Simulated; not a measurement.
All-electron atom: Er I in [Xe] 4f12 6s2 (the NIST ground configuration). Calculated with a radial shooting solver on a logarithmic mesh with Libxc functionals: scalar-relativistic Kohn-Sham, MS2 meta-GGA, spin-unpolarised, spherical densities, finite nucleus; meta-GGA in the generalised Kohn-Sham scheme; Fermi nuclear charge, rms radius 5.2516 fm.

Normalised radial functions P(r) = r R(r), r in bohr:

```
   r/bohr * 5s, o 5d (the largest magnitude, 1.05, reaches the edge; | marks zero, & curves that meet)
 0.003176                             o  *
 0.004373                             o  *
 0.006023                             o   *
 0.008361                             o   *
  0.01151                             o   *
  0.01586                             o  *
  0.02201                             o*
  0.03031                           * o
  0.04174                        *    |o
  0.05795                      *      | o
   0.0798                         *   | o
   0.1099                             |  &
   0.1526                             |  o     *
   0.2101                             |o     *
   0.2893                       *   o |
   0.4016               *        o    |
   0.5531                        *o   |
   0.7678                             |o              *
    1.057                             |      o                   *
    1.456                             |           o         *
    2.021                             |          *  o
    2.784                             |  *         o
    3.834                             *          o
    5.322                             *       o
    7.329                             *    o
    10.09                             * o
    14.01                             *o
    19.29                             &
```

5s: eigenvalue -51.959 eV, 4 radial nodes at r = 0.0246, 0.0975, 0.254, 0.602 bohr, <r> = 1.25 bohr, 90 % of the charge inside 1.81 bohr. 5d (empty): eigenvalue -0.810 eV, 2 radial nodes at r = 0.238, 0.731 bohr, <r> = 3.57 bohr, 90 % of the charge inside 6.25 bohr.

Time and hardware: the run behind this took 0.29 s of wall time on one thread (processor not recorded).
